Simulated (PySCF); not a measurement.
Level of theory: TPSSh-D3(BJ)/def2-TZVP // BP86-D3(BJ)/def2-SVP in PySCF 2.14.0. Gas-phase values, no solvent. One relaxed conformer stands for a flexible species; it need not be the lowest. 

Reference species: [Ti(OCH3)4] (neutral, multiplicity 1).

```
Property                                                        Result
------------------------------------------------------------  --------
HOMO–LUMO gap                                                  5.54 eV
HOMO                                                          -6.84 eV
mean distance from the central atom to its bonded neighbours   1.803 Å
```

After one change: the HOMO–LUMO gap rises by 1.49 eV; the HOMO falls by 0.51 eV; the mean distance from the central atom to its bonded neighbours rises by 0.072 Å.

Q: What was changed between the two runs? The new species is one of these.
(A) [Mo(=O)2(OCH3)2]
(B) [Nb(=O)(OCH3)3]
(C) [Ta(=O)(OCH3)3]
(D) [Hf(OCH3)4]

A: C, [Ta(=O)(OCH3)3]
